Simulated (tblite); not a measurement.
A tight-binding relaxation on `C[SiH2]P1C[C@@H]1C`.

Computed with GFN2-xTB geometry optimisation, gas phase (tblite 0.8.0). Start geometry: from a force field or distance geometry. The command runs a driver script over a list of jobs; the input below is this job's line of settings and its coordinates in Å.

Command:
```bash
OMP_NUM_THREADS=1 python probes_run.py task.json out
```

Input:
```
{"job": {"kind": "relax", "xc": "GFN2-xTB", "basis": "xTB"}, "charge": 0, "multiplicity": 1}
C      3.178100    -0.105500    -0.546100
Si     1.675100     0.077000     0.514300
P     -0.119100    -0.605200    -0.608700
C     -1.261500    -1.059500     0.751300
C     -1.459700     0.321300     0.255300
C     -2.698100     0.659800    -0.520600
H      3.323200    -1.138700    -0.856800
H      3.091900     0.508800    -1.448100
H      4.077200     0.216500    -0.015600
H      1.470200     1.485500     0.932600
H      1.794600    -0.763700     1.745200
H     -0.845000    -1.205700     1.752500
H     -2.004700    -1.819500     0.517700
H     -1.162900     1.148800     0.884300
H     -2.525800     1.548900    -1.145300
H     -3.035000    -0.158100    -1.148600
H     -3.505600     0.901300     0.178600
```

Output:
```
step      E/eV     max force
  0    -500.30902    1.468
  1    -500.36054    0.442
  2    -500.36920    0.222
  3    -500.37492    0.188
  4    -500.37906    0.227
  5    -500.38239    0.154
  6    -500.38421    0.083
  7    -500.38539    0.091
  8    -500.38646    0.097
  9    -500.38749    0.084
... (29 lines left out)
 39    -500.39057    0.025
 40    -500.39060    0.013
 41    -500.39063    0.014
 42    -500.39065    0.011
 43    -500.39068    0.018
 44    -500.39070    0.016
 45    -500.39071    0.010
 46    -500.39073    0.010
 47    -500.39074    0.012
 48    -500.39075    0.009
```

«max force» is the largest atomic force in eV/Å.

Task: From which step on does the largest force stay under 0.1 eV/Å, and how much energy is left to gain from there?

Result: From step 6 (0.083 eV/Å), 6.5 meV above the end.

Summary of the converged run: energy lowered by 1.9 kcal/mol over 48 steps; largest atomic force 0.009 eV/Å at the end.

Task: Give the final coordinates.

Result: 0.047 Å rms from the input after alignment:
```
atom  x, y, z in Å
C1     3.1739   -0.1108   -0.5584
Si2    1.6545    0.0748    0.5585
P3    -0.1181   -0.6235   -0.6355
C4    -1.2613   -1.0520    0.7558
C5    -1.4532    0.3356    0.2364
C6    -2.7142    0.6628   -0.5231
H7     3.3118   -1.1432   -0.8655
H8     3.0771    0.4891   -1.4583
H9     4.0727    0.2064   -0.0407
H10    1.5097    1.4771    0.9865
H11    1.8245   -0.7223    1.7856
H12   -0.8395   -1.1863    1.7429
H13   -2.0318   -1.7736    0.5132
H14   -1.1130    1.1404    0.8813
H15   -2.5826    1.5673   -1.1138
H16   -2.9778   -0.1522   -1.1944
H17   -3.5395    0.8225    0.1719
```
Labels such as C1 count atoms from 1, the log's own numbers from 0.
